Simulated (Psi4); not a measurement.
# MP2, SCS-MP2 and SOS-MP2 from spin components

System: HClF2OSi, singlet, at a GFN2-xTB geometry. Level: MP2/def2-SVP in Psi4 1.11. Sums are taken with unrounded values, so a last digit can differ.

Psi4 was given this input:
```
memory 2 GB

molecule mol {
0 1
  O     1.637758   -0.461005   -0.443170
  Si    0.120506   -0.269715    0.022409
  F    -0.061356   -0.770156    1.525323
  F    -0.684548   -1.335858   -0.827396
  Cl   -0.615428    1.553356   -0.174176
  H     2.386253    0.011123   -0.088718
}

set basis def2-svp
set reference rhf
set freeze_core true

energy('mp2')
print_variables()
```

It gave an SCF energy of -1022.528151 Eh, a same-spin correlation energy of -0.213268 Eh and an opposite-spin one of -0.560612 Eh.

Task: Work out the MP2, SCS-MP2 (6/5 and 1/3) and SOS-MP2 (1.3 and 0) correlation and total energies.

Result: MP2: -0.560612 + (-0.213268) = -0.773880 Eh, total -1023.302031 Eh, as the program printed. SCS-MP2: 1.2 × (-0.560612) + (-0.213268)/3 = -0.743824 Eh, total -1023.271975 Eh. SOS-MP2: 1.3 × (-0.560612) = -0.728796 Eh, total -1023.256947 Eh. Opposite spins carry 72 % of the MP2 correlation; same-spin pairs are already kept apart by exchange.
